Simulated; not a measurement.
`[BH2][AlH][OH]` + `[CH3][GeH2][O]C=O` → `B[O][GeH2][CH3]` + `O=[CH][AlH][OH]`  (redistribution)

Isolated molecules relaxed with PBE0-D4/def2-TZVP; ΔE leaves out vibrations. CBS: MP2 limit from def2 TZ/QZ plus the TZ coupled-cluster correction, frozen cores. DFT in def2-TZVPP. B3LYP here is the variant with VWN-RPA as its local correlation; programs differ in this. For Ge outer-core shells are correlated without core-valence functions, which leaves a few kJ/mol of doubt a bond. Scalar relativity is left out up to krypton. One conformer a species, not always the lowest.

Task: Is it downhill or uphill in electronic energy at CCSD(T)/CBS, and by how much? (An estimate is asked.)

Result: the program gave: Downhill: ΔE = -108.6 kJ/mol.

Task: What do these levels give: r2SCAN-D4, B3LYP-D4, ωB97M-V, PBE, r2SCAN, PBE0, B3LYP, SCS-MP2/def2-TZVPP, HF/def2-QZVPP, MP2/def2-QZVPP, HF/CBS(def2), MP2/CBS(def2)? (Best estimate.)

Result: the program gave: r2SCAN-D4 -96.4, B3LYP-D4 -107.6, ωB97M-V -107.5, PBE -96.2, r2SCAN -96.6, PBE0 -94.0, B3LYP -109.0, SCS-MP2/def2-TZVPP -112.0, HF/def2-QZVPP -102.5, MP2/def2-QZVPP -112.3, HF/CBS(def2) -102.7, MP2/CBS(def2) -112.6 kJ/mol.

Largest T1 diagnostic among the species: 0.015.

In def2-TZVPP, CCSD(T) changes the Hartree–Fock value by −5.6 kJ/mol (the triples alone add +0.1 kJ/mol) and MP2 changes it by −9.6 kJ/mol.

Wall-clock times of runs on species here (7 to 11 atoms): PBE0-D4/def2-TZVPP single point (4 runs), 1.8 to 3.9 s each; B97M-V/def2-TZVPP single point (3 runs), 5.5 to 12 s each; MP2/def2-QZVPP single point (4 runs), 9 to 33 s each; CCSD(T)/def2-TZVPP single point (4 runs), 18 s to 5.6 min each. They ran on 2 to 4 threads of Arm Neoverse V1. The hosts were shared, so the times are rough. The program was a development build.
